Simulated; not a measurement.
Am VI, 90 electrons, occupied as [Rn] 5f3 7s1 (not the ground configuration). All-electron calculation, non-relativistic Kohn-Sham, PBE, spin-polarised, spherical densities, point nucleus; open shells are filled with parallel spins first (spin-orbit coupling, left out, can overturn this in heavy ions); relativity is left out, which matters for an element this heavy. Program: a radial shooting solver on a logarithmic mesh with Libxc functionals.

Normalised radial functions P(r) = r R(r), r in bohr:

```
   r/bohr * 5f down (the largest magnitude, 1.04, reaches the edge; | marks zero)
 0.001551                             *
 0.002119                             *
 0.002894                             *
 0.003922                             *
 0.005359                             *
 0.007321                             *
 0.009922                             *
  0.01355                             *
  0.01852                             *
   0.0251                             *
  0.03429                             *
  0.04684                             |*
  0.06348                             | *
  0.08672                             |   *
   0.1185                             |       *
   0.1606                             |            *
   0.2194                             |              *
   0.2997                             |          *
   0.4061                            *|
   0.5549            *                |
    0.758  *                          |
    1.027  *                          |
    1.403           *                 |
    1.917                    *        |
    2.599                          *  |
     3.55                             *
     4.85                             *
    6.573                             *
     8.98                             *
```

5f down (empty): eigenvalue -77.052 eV, 1 radial node at r = 0.399 bohr, <r> = 1.04 bohr, 90 % of the charge inside 1.58 bohr.

Time and hardware: the calculation behind this took 0.23 s on one thread (processor not recorded).
